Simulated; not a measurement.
The numbers below are computed, except where a source is named.
Ionisation ladder of argon, from Ar2+ to Ar14+. Each ion is in the ground configuration listed by NIST, and IE = E(next ion) - E(this ion). Code: a radial shooting solver on a logarithmic mesh with Libxc functionals. Model: scalar-relativistic Kohn-Sham, PBEsol, spin-polarised, spherical densities, finite nucleus; open shells are filled with parallel spins first; Fermi nuclear charge, rms radius 3.4274 fm.

| species | configuration | E (hartree) | IE, Delta-SCF (eV) | -e(HOMO) (eV) | HOMO | <r> HOMO (bohr) | IE, NIST (eV) | kind | error (eV) |
|---|---|---|---|---|---|---|---|---|---|
| Ar2+ | [Ne] 3s2 3p4 | -526.88809 | 40.457 | 33.948 | 3p down | 1.48 | 40.74 | semi-emp. | -0.278 |
| Ar3+ | [Ne] 3s2 3p3 | -525.40131 | 59.115 | 51.521 | 3p up | 1.39 | 59.6 | semi-emp. | -0.465 |
| Ar4+ | [Ne] 3s2 3p2 | -523.22889 | 74.806 | 66.852 | 3p up | 1.33 | 74.8 | semi-emp. | -0.034 |
| Ar5+ | [Ne] 3s2 3p1 | -520.47983 | 90.987 | 82.858 | 3p up | 1.28 | 91.29 | exp. | -0.303 |
| Ar6+ | [Ne] 3s2 | -517.13612 | 123.99 | 115.95 | 3s | 1.19 | 124.4 | semi-emp. | -0.4 |
| Ar7+ | [Ne] 3s1 | -512.57973 | 143.98 | 135.75 | 3s up | 1.15 | 143.46 | semi-emp. | +0.5 |
| Ar8+ | [Ne] | -507.28865 | 422.93 | 394.99 | 2p | 0.370 | 422.6 | semi-emp. | +0.3 |
| Ar9+ | [He] 2s2 2p5 | -491.74634 | 479.99 | 451.26 | 2p down | 0.359 | 479.8 | semi-emp. | +0.2 |
| Ar10+ | [He] 2s2 2p4 | -474.10688 | 537.95 | 508.99 | 2p down | 0.350 | 540 | semi-emp. | -2.4 |
| Ar11+ | [He] 2s2 2p3 | -454.33744 | 620.75 | 588.28 | 2p up | 0.336 | 619.0 | semi-emp. | +1.8 |
| Ar12+ | [He] 2s2 2p2 | -431.52526 | 686.73 | 653.58 | 2p up | 0.327 | 685.5 | semi-emp. | +1.2 |
| Ar13+ | [He] 2s2 2p1 | -406.28854 | 753.22 | 720.07 | 2p up | 0.320 | 755.1 | semi-emp. | -1.9 |
| Ar14+ | [He] 2s2 | -378.60839 | 851.31 | 825.71 | 2s | 0.362 | 855.5 | semi-emp. | -4.2 |

Reference values: NIST Atomic Spectra Database (exp. = measured, semi-emp. = semi-empirical, theory = theoretical value adopted there). Errors are taken from the NIST values before rounding. The ionisation energy per charge of the ion left behind rises most, in proportion, at Ar8+ ([Ne]), from 17.997 to 46.992 eV. Against the entries that are not theoretical the mean signed error is -0.2 % and the largest -0.8 %. Open shells are spherical and high-spin; term and fine-structure splittings are not resolved.

Time and hardware: 14 timed runs behind this took 0.04 to 2.8 s of wall time each (median 0.08 s), on one thread (processor not recorded).
